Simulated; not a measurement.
Am LXVI, 30 electrons, occupied as [Ar] 3d10 4s2 (the NIST ground configuration). Method: Dirac Kohn-Sham, PBE, spin-unpolarised, spherical densities, point nucleus; computed with a radial shooting solver on a logarithmic mesh with Libxc functionals.

Normalised radial functions P(r) = r R(r) (large component), r in bohr:

```
   r/bohr * 3p3/2, o 4s1/2 (the largest magnitude, 2.86, reaches the edge; | marks zero, & curves that meet)
0.0006681                             *  o
0.0009499                             *  o
 0.001351                             *   o
 0.001921                             *    o
 0.002731                             |*    o
 0.003883                             |*    o
 0.005521                             |  *  o
 0.007851                             |   *o
  0.01116                             |  o   *
  0.01575                            o|          *
  0.02239                       o     |              *
  0.03184                   o         |                *
  0.04527                      o      |            *
  0.06437                             * o
  0.09153            *                |            o
   0.1301  *                          |         o
   0.1851       *            o        |
   0.2631       o            *        |
   0.3741               o            *|
   0.5278                          o  *
   0.7504                             &
```

3p3/2: eigenvalue -8491.9 eV, 1 radial node at r = 0.0647 bohr, <r> = 0.146 bohr, 90 % of the charge inside 0.218 bohr. 4s1/2: eigenvalue -4945.2 eV, 3 radial nodes at r = 0.0145, 0.0606, 0.160 bohr, <r> = 0.271 bohr, 90 % of the charge inside 0.384 bohr.

Timing: the calculation behind this took 0.09 s of wall time on one thread (processor not recorded).
